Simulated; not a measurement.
Task: These are the eigenvalues of the occupied orbitals of an atom or ion with whole-number occupations (Ry). All-electron calculation, scalar-relativistic Kohn-Sham, LDA (Slater exchange, VWN5 correlation), spin-polarised, spherical densities, finite nucleus; Fermi nuclear charge, rms radius of each element as measured or else 0.836 A^(1/3) + 0.57 fm. Program: a radial shooting solver on a logarithmic mesh with Libxc functionals.

1s up: -13434.60
1s down: -13434.60
2s up: -2710.031
2s down: -2710.028
2p up: -2064.050
2p down: -2064.047
3s up: -722.1225
3s down: -722.1209
3p up: -549.3007
3p down: -549.2991
3d up: -439.9659
3d down: -439.9638
4s up: -203.5521
4s down: -203.5495
4p up: -147.5764
4p down: -147.5738
4d up: -105.9801
4d down: -105.9772
4f up: -66.73085
4f down: -66.72813
5s up: -51.43188
5s down: -51.42682
5p up: -32.85128
5p down: -32.84611
5d up: -17.84537
5d down: -17.83932
6s up: -8.71840
6s down: -8.69872
5f up: -4.10827
5f down: -4.09763
6p up: -3.91148
6p down: -3.87592
7s up: -0.63356
6d up: -0.46320
6d down: -0.40467

Which element is it, and in what charge state? The configuration may be excited. Open shells, if any, are filled with parallel spins first.

Result: Z = 110, darmstadtium, charge 0: Ds in [Rn] 5f14 6d9 7s1. The list shows which subshells hold electrons but not how many an open one holds; the 1s level, -6717.3 hartree, gives Z - s = 115.9 by -(Z - s)^2/2, which with screening and relativity narrows Z to a few neighbours, and the depths of the outer levels then fix element, charge and occupations together.

Time and hardware: the calculation behind this took 3.8 s (wall time) on one thread (processor not recorded).
